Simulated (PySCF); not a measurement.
Species: C2H8GaNSi.
Numbering: `[CH3:1][SiH2:2][C:3]#[N+:4][GaH3-:5]` (hydrogens: H6, H7, H8 on C1; H9, H10 on Si2; H11, H12, H13 on Ga5)

The closed-shell ground state was solved at several levels (PySCF, density fitting, gas phase). Isolated species at its PBE0-D3(BJ)/def2-SVP geometry, gas phase. The calculation is non-relativistic and has no spin–orbit coupling, an omission that weighs most on gallium.

```csv
level,basis functions,total energy (Eh),HOMO (eV),LUMO (eV),gap (eV),dipole (D)
mPW1PW91/pcSseg-1,156,-2350.0117,-7.41,-1.46,5.95,7.98
PBE0/def2-SVP,132,-2349.1216,-7.26,-1.37,5.89,7.89
KT3/pcSseg-1,156,-2361.9253,-6.23,-2.35,3.88,7.69
PBE/pcSseg-1,156,-2349.2648,-6.18,-2.38,3.80,7.70
PBE0/pcSseg-1,156,-2349.3316,-7.38,-1.46,5.92,7.97
B97-D/pcSseg-1,156,-2350.7410,-6.17,-2.29,3.88,7.78
LC-wPBE/pcSseg-1,156,-2349.4562,-10.11,0.83,10.94,8.13
```

Q: Estimate the row for PBE0/def2-TZVP, a basis of 226 functions; the other rows only guide the guess.

A: Total energy -2349.6200 Eh, HOMO -7.31 eV, LUMO -1.50 eV, gap 5.81 eV, dipole 7.90 D.

Q: Over all these levels, which gives the widest orbital gap and which the narrowest?

A: LC-wPBE/pcSseg-1 (range-separated hybrid) has the widest, 10.94 eV, and PBE/pcSseg-1 (GGA) the narrowest, 3.80 eV. The two share the basis. From the narrowest to the widest the HOMO moves by -3.93 eV and the LUMO by +3.21 eV.

Q: How much does the basis alone move the frontier levels among the 3 PBE0 rows (the withheld one included)?

A: The HOMO by 0.12 eV and the LUMO by 0.13 eV. By rising basis size (HOMO, LUMO in eV): def2-SVP -7.26, -1.37; pcSseg-1 -7.38, -1.46; def2-TZVP -7.31, -1.50.

Q: How far do the dipole and the HOMO energy spread over the levels?

A: The dipole runs from 7.69 to 8.13 D (mean 7.88 D) and the HOMO from -10.11 to -6.17 eV.

B97-D is run here without its empirical dispersion term; that term would change no orbital, density or response property at a fixed geometry.

Time and hardware: 8 timed runs behind this (inputs of 13 atoms) took 11 to 36 s of wall time each (median 22 s), on one thread of Arm Neoverse V1 or Arm Neoverse V2. Among them: PBE0/def2-SVP NMR shielding, 11 s; KT3/pcSseg-1 NMR shielding, 21 s; PBE0/pcSseg-1 NMR shielding, 22 s; B97-D/pcSseg-1 NMR shielding, 22 s; mPW1PW91/pcSseg-1 NMR shielding, 26 s; LC-wPBE/pcSseg-1 NMR shielding, 36 s. The times give a sense of scale, and aren't a controlled comparison. The hosts were shared, so the times are rough.
